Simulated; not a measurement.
Complexes of Cu with 10 d electrons: PBE-D4/def2-TZVPD single points on relaxed structures, gas phase. A negative affinity means that the extra electron isn't bound at that geometry and level; within about 0.2 eV of zero the sign isn't settled. Binding counts from free atoms in the multiplicity of their measured ground term, without zero-point energy. Names give formal oxidation states. A dash marks a value that wasn't run or was left out as unsound. The structures are stationary points that may keep the symmetry of their start. Remarks come from the PBE and PBE0 runs and from stability tests at other levels; not every state was tested. A HOMO above zero means that the electron is unbound at that level and held by the basis, or that self-interaction error raises the level; the energy of removing that electron tells which.

```csv
species,atoms,state,geometry,HOMO (eV),LUMO (eV),gap (eV),vertical EA (eV),binding per atom (eV),point group (within 0.1 Å),remarks
Cu(NH3)Br (CuBrNH3),6,singlet,PBE0-D4/def2-TZVP,-5.14,-1.92,3.22,0.10,3.06,C3v,HOMO above zero (-1 doublet)
Cu(CO)H (CHCuO),4,singlet,PBE0-D4/def2-TZVP,-6.01,-3.31,2.69,0.29,3.99,C∞v,HOMO above zero (-1 doublet)
Cu(IH)F (C3H4CuFN2),11,singlet,PBE0-D4/def2-SVP,-4.91,-1.51,3.41,-0.31,4.51,C2v,HOMO above zero (-1 doublet)
Cu(AsH3)(CN) (CH3AsCuN),7,singlet,B3LYP-D4/def2-SVP,-6.25,-2.29,3.96,0.13,3.41,–,HOMO above zero (-1 doublet)
Cu(AsH3)(SH) (CuAsH4S),7,singlet,B3LYP-D4/def2-SVP,-4.83,-1.87,2.97,-0.09,2.54,–,HOMO above zero (-1 doublet)
Cu(NH3)H (CuNH4),6,singlet,r2SCAN-D4/def2-TZVP,-4.62,-1.45,3.17,-0.33,2.88,C3v,HOMO above zero (-1 doublet)
[CuF2]- (CuF2⁻),3,singlet,PBE0-D4/def2-TZVPD,0.44,–,–,–,–,D∞h,"HOMO above zero at PBE or PBE0, restricted SCF unstable in HF"
```

The gap (eV) runs from 2.69 (Cu(CO)H) to 3.96 (Cu(AsH3)(CN)). The vertical EA (eV) runs from -0.33 (Cu(NH3)H) to 0.29 (Cu(CO)H).

Run times: 29 of the runs behind this (inputs of 3 to 11 atoms) took 0.75 to 16 s of wall time each (median 3.2 s), on 2 to 4 threads of various AMD EPYC, Arm Neoverse and Intel Xeon processors, plus one NVIDIA H100 GPU for 2 of the runs. For example: PBE0-D4/def2-TZVPD single point (3 atoms), 1.1 s on 4 threads; PBE0-D4/def2-SVP relaxation (11 atoms), 15 s on 2 threads. Each time covers all that its run computed. The hosts and some GPUs were shared with other jobs. The program was a development build.
